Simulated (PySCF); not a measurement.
Al2Cl2H4O4, neutral, multiplicity 1. Atoms are numbered in the order given.

```xyz
12

Al     1.6276     0.0028     0.0000
Al    -1.6276    -0.0028     0.0000
Cl     0.0000     0.0000    -1.6265
O      2.3589    -1.5284     0.0000
H      3.3104    -1.6629     0.0000
O      2.5377     1.4316     0.0000
H      2.2320     2.3413     0.0000
Cl     0.0000     0.0000     1.6265
O     -2.5377    -1.4316     0.0000
H     -2.2320    -2.3413     0.0000
O     -2.3589     1.5284     0.0000
H     -3.3104     1.6629     0.0000
```
Charge 0, spin multiplicity 1.

The structure is a stationary point at B3LYP-D3(BJ)/def2-SVP. The isomer is the one that the SMILES or the coordinates give; other isomers of the formula were not compared. The values are those of a single conformer.

Method: PBE/def2-TZVP in PySCF.

Atomic charges (e):

| atom | IAO | Löwdin |
|---|---|---|
| Al1 | ? | -0.75 |
| Al2 | ? | -0.75 |
| Cl3 | ? | 0.59 |
| O4 | ? | -0.11 |
| H5 | ? | 0.18 |
| O6 | ? | -0.10 |
| H7 | ? | 0.18 |
| Cl8 | ? | 0.59 |
| O9 | ? | -0.10 |
| H10 | ? | 0.18 |
| O11 | ? | -0.11 |
| H12 | ? | 0.18 |

What belongs in the gaps? (An estimate is asked for; the answer gives what the named calculation found.)


- Al1, IAO: 1.13
- Al2, IAO: 1.13
- Cl3, IAO: -0.24
- O4, IAO: -0.82
- H5, IAO: 0.37
- O6, IAO: -0.81
- H7, IAO: 0.37
- Cl8, IAO: -0.24
- O9, IAO: -0.81
- H10, IAO: 0.37
- O11, IAO: -0.82
- H12, IAO: 0.37
